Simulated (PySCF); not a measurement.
## Computed structure and properties of [Dy(mal)]2+

System: [Dy(mal)]2+ (singlet in the valence; each metal's 4f electrons, 9 of them, lie in its core potential, out of spins and levels); start: template (C2v). Method: PySCF 2.14.0, RKS PBE0, Dy lcecp-1-SVP with ECP55, O def2-SVP, C def2-SVP, H def2-SVP; non-relativistic Hamiltonian with scalar-relativistic core potentials where named; density fitting; no spin-orbit coupling.

Input of the relaxation:

```python
mol = gto.M(atom='''
Dy     0.00000     0.00000    -0.86239
O      1.40000    -0.00000     1.14511
O     -1.40000     0.00000     1.14511
C      1.24000    -0.00000     2.40511
C     -1.24000     0.00000     2.40511
C      0.00000     0.00000     3.06511
H      2.17000    -0.00000     3.00511
H     -2.17000     0.00000     3.00511
H      0.00000     0.00000     4.14511''',
    basis={'Dy': 'lcecp-1-SVP', 'O': 'def2-SVP', 'C': 'def2-SVP', 'H': 'def2-SVP'},
    ecp={'Dy': 'lcecp-1-SVP'},
    charge=2, spin=0)
mf = dft.RKS(mol, xc='PBE0')
mf.grids.atom_grid = (50, 194)  # f atoms: unpruned, at least (60, 302)
mf = mf.density_fit()  # fitting sets: Dy AutoAux, O def2-universal-JKFIT, C def2-universal-JKFIT, H def2-universal-JKFIT
mf.conv_tol = 1e-08; mf.max_cycle = 55
mf.kernel(dm0)  # dm0: converged density of the start geometry
# quasi-Newton relaxation in Cartesian coordinates to a largest gradient under 0.00045 Eh/bohr, steps kept in the point group
```

Run from Python with OMP_NUM_THREADS=2; the lines above give its settings. Where DIIS fails, smearing, a level shift and second-order steps follow.
It took 43 s on 2 threads of Arm Neoverse V1, with other jobs on the host, from the converged density of the start.

Course of the relaxation:

```csv
step,energy above end (eV),largest force component within the symmetry (eV/Å)
0,1.9627,5.882
1,0.9864,5.192
2,0.0735,1.811
3,0.0170,0.798
4,0.0009,0.101
5,0.0001,0.035
6,0.0000,0.018
7,0.0000,0.001
```

Relaxed geometry (C2v):

```xyz
9

Dy    0.0000    0.0000   -0.4979
O     1.2971    0.0000    1.0785
O    -1.2971    0.0000    1.0785
C     1.2168    0.0000    2.3790
C    -1.2168    0.0000    2.3790
C     0.0000    0.0000    3.0561
H     2.1766    0.0000    2.9182
H    -2.1766    0.0000    2.9182
H     0.0000    0.0000    4.1489
```

| contact | Å |
| --- | --- |
| Dy1–O2 (mal) | 2.041 |

On the finer grid (75, 302):

```yaml
HOMO: -16.97 eV
LUMO: -12.39 eV
Dipole_about_the_centre_of_mass: 0.06 D
Set_of_Mulliken_populations_of_Dy1_outside_the_core_potential: s 2.12, p 6.10, d 0.90, f 0.06
D3_BJ_dispersion_energy_not_in_the_energies: -0.199 eV
```

```tsv
atom	Mulliken (e)	Löwdin (e)	spin (e)
Dy1	1.83	1.54	0.00
O2	-0.42	-0.15	0.00
O3	-0.42	-0.15	0.00
C4	0.33	0.27	0.00
C5	0.33	0.27	0.00
C6	-0.14	-0.08	0.00
H7	0.17	0.09	0.00
H8	0.17	0.09	0.00
H9	0.16	0.10	0.00
```

The 4f levels lie in the core potential and are missing. Their spin isn't counted.

On the grid (50, 194), as all that follows. Harmonic modes: a minimum; lowest 165 cm⁻¹ (negative: unstable), highest 3245 cm⁻¹, zero-point energy 1.575 eV.

Taking off one mal (charge -1, singlet; the rest: singlet) in vacuum, both parts rigid, costs 26.65 eV; the small basis without counterpoise inflates it. Most of it is the attraction of opposite charges; other ways to part are cheaper, and one spin state was tried for the rest.

Rigid scan of mal along the line from its metal:

distance to the donors' midpoint (Å), energy (eV) and a bar:
```
     1.28      1.699 ##############################
     1.38      0.695 ############
     1.48      0.159 ###
     1.58      0.000 
     1.68      0.132 ##
     1.78      0.478 ########
     1.98      1.567 ############################
```

One start shape was tried, so this needn't be the lowest isomer.

An lcecp potential fixes the number of 4f electrons, so in runs with it no electron can move into or out of that shell.
